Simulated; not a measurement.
Input:

Input:
```yaml
crystal:
  periodic: [false, false, false]
  atoms:
    - {symbol: Ca, position_ang: [0.08875885, -1.41844700, -0.20576368]}
    - {symbol: Cl, position_ang: [0.91081076, 1.02699086, -0.79132355]}
    - {symbol: Cl, position_ang: [-1.01523293, 0.64177031, 1.03339847]}
basis:
  gaussian:
    orbitals: def2-TZVPD
hamiltonian:
  xc: {name: r2SCAN0}
magnetization: {spin_polarized: true, initial_magnetization: 2}
output: {forces: true}
```

Question: Predict the final energy.

Answer: -1597.94729 Eh (r2SCAN0/def2-TZVPD), for the unrestricted triplet of CaCl2 at this bent geometry; the molecule's ground state is a closed-shell singlet. The basis has 128 functions.
